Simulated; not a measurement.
Species: Re. Configuration: [Kr] 4d10 4f14 5s2 5p4 5d5 6s2 5f2 (not the ground configuration).

All-electron calculation, Dirac Kohn-Sham, PBE, spin-unpolarised, spherical densities, point nucleus; open shells fill j = l - 1/2 first. Program: a radial shooting solver on a logarithmic mesh with Libxc functionals.

Energy parts (Ry):
| part | energy |
|---|---|
| total | -33427.8377 |
| kinetic | 37814.2747 |
| electron-nucleus | -83528.9400 |
| Hartree | 12950.7663 |
| exchange-correlation | -663.9388 |

Orbitals (lengths in bohr, moments of r in powers of bohr; <r^-3> diverges for s and p1/2):
\begin{tabular}{lrrrr}
orbital & occ. & eigenvalue (Ry) & <r^-3> & <r> \\ \hline
1s1/2 & 2 & -5261.530 & - & 0.01803 \\
2s1/2 & 2 & -912.9481 & - & 0.07557 \\
2p1/2 & 2 & -873.5249 & - & 0.06246 \\
2p3/2 & 4 & -767.6904 & 17110 & 0.07054 \\
3s1/2 & 2 & -212.5950 & - & 0.1969 \\
3p1/2 & 2 & -195.0222 & - & 0.1870 \\
3p3/2 & 4 & -172.0376 & 3891 & 0.2019 \\
3d3/2 & 4 & -142.5749 & 674.2 & 0.1765 \\
3d5/2 & 6 & -137.5863 & 570.6 & 0.1811 \\
4s1/2 & 2 & -45.65529 & - & 0.4404 \\
4p1/2 & 2 & -38.32707 & - & 0.4450 \\
4p3/2 & 4 & -32.96641 & 908.5 & 0.4784 \\
4d3/2 & 4 & -20.94743 & 138.6 & 0.4933 \\
4d5/2 & 6 & -19.95679 & 114.8 & 0.5046 \\
5s1/2 & 2 & -7.75690 & - & 1.024 \\
5p1/2 & 2 & -5.50079 & - & 1.115 \\
4f5/2 & 6 & -4.81804 & 21.71 & 0.5718 \\
5p3/2 & 2 & -4.64887 & 142.7 & 1.208 \\
4f7/2 & 8 & -4.63217 & 20.68 & 0.5801 \\
5d3/2 & 4 & -1.63749 & 12.83 & 1.608 \\
5d5/2 & 1 & -1.54801 & 10.44 & 1.653 \\
6s1/2 & 2 & -1.24873 & - & 2.552 \\
5f5/2 & 2 & -0.04318 & 0.01057 & 10.16 \\
5f7/2 & 0 & -0.04312 & 0.01042 & 10.17 \\
\end{tabular}

The highest occupied level is 5f5/2 at -0.587 eV. Summed over all electrons, <r^2> = 287.1 bohr^2, which gives a Langevin (diamagnetic) susceptibility term of -227 x 10^-6 cm^3/mol. The density falls to 0.001 e/bohr^3 at r = 4.25 bohr.

Timing: the calculation behind this needed 0.2 s of wall time on one thread (processor not recorded).
